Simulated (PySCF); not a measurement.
# Identify the compound

The spectra below were simulated for a compound C4H17N3Si3.

$^{1}$H NMR (300 MHz, computed): δ 5.24 (m, 1H), 5.11 (m, 1H), 5.09 (m, 1H), 4.97 (m, 1H), 1.10 (d, 3H), 0.96 (d, 3H), 0.43 (br s, 1H), 0.31 (br s, 1H), 0.29 (m, 1H), 0.13 (d, 3H), 0.04 (br s, 1H).

$^{13}$C{$^{1}$H} NMR (computed): δ 18.9 (CH), 16.6 (CH3), 16.6 (CH3), -1.4 (CH3).

[PySCF: σ from GIAO-CAM-B3LYP/pcSseg-1; PBE0-D3(BJ)/def2-SVP geometry; no relativistic terms; averaged over atoms made equivalent by symmetry, fast rotation or ring inversion; a single conformation; no solvent model]

δ = σ(ref) − σ, references computed at the same level: TMS for $^{1}$H (31.33 ppm), $^{13}$C (182.45 ppm).

Q: Propose a structure and justify it.

A: 
The formula gives 1 degree of unsaturation (1 ring in the answer). 4 carbon signals for 4 carbons: no two carbons are equivalent. Carbon types of the structure: 1 × CH, 3 × CH3, leaving 7 H on heteroatoms. δC 16.6, 16.6: methyl carbon; saturated and bonded to C and H only. δC -1.4: methyl carbon bonded to Si; an electropositive neighbour leaves it electron-rich and shielded. δH 5.24, 5.09: hydrogen on a silicon bonded to 2 N, in a 6-membered ring. δH 5.11, 4.97: hydrogen on a silicon bonded to C, 2 N, in a 6-membered ring. δH 0.43, 0.31, 0.04: hydrogen on a nitrogen bonded to 2 Si, in a 6-membered ring; exchangeable, gas-phase position. δH 0.29: hydrogen on an sp3 CH bonded to Si; an electropositive neighbour shields it, as in TMS itself. δH 0.13: hydrogen on a methyl carbon bonded to Si; an electropositive neighbour shields it, as in TMS itself.

These data were computed for SMILES CC(C)[Si@@H]1N[SiH2]N[Si@@H](C)N1.

The shifts were computed for this structure.

The OH or NH signal is concentration- and solvent-dependent in practice; the value given is the gas-phase one. Shifts are as computed, not scaled to solution data. Of 1211 compounds with measured shifts, 218 miss one by over three times the rms of a fit or turn the order of signals round; such compounds aren't used in these exercises. No couplings were computed; multiplicities are counted from neighbouring protons, with m where these are inequivalent, close in shift, in a saturated or five-membered ring or joined by F or P, and br s for small geminal =CH2 splittings.

Time and hardware: the CAM-B3LYP/pcSseg-1 NMR shielding run behind this (27 atoms in its input) took 4.8 min of wall time on one thread of Intel Xeon at 2.5 GHz, with a peak memory of 1.6 GiB. The host was shared with other jobs.
